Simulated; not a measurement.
The gradient vanishes at this geometry of C2H3Ge (charge +1) (point group C2v).

```xyz
6

C      0.9891     1.4938    -0.0126
C      0.3141     0.4746    -0.0039
Ge    -0.6946    -1.0490     0.0089
H     -1.3180    -1.4995     1.3330
H      1.5851     2.3937    -0.0201
H     -0.8757    -1.8139    -1.3053
```
Charge +1, spin multiplicity 1.

Task: Minimum or saddle, according to PBE/def2-TZVP, restricted?

Result: Minimum. Modes (cm⁻¹): 175, 190, 575, 586, 622, 708, 789, 805, 2057, 2146, 2192, 3327. Another start of this set ends 37.8 kcal/mol lower at this level (bonds 1 C–C, 2 C–Ge, 3 C–H; Cs).
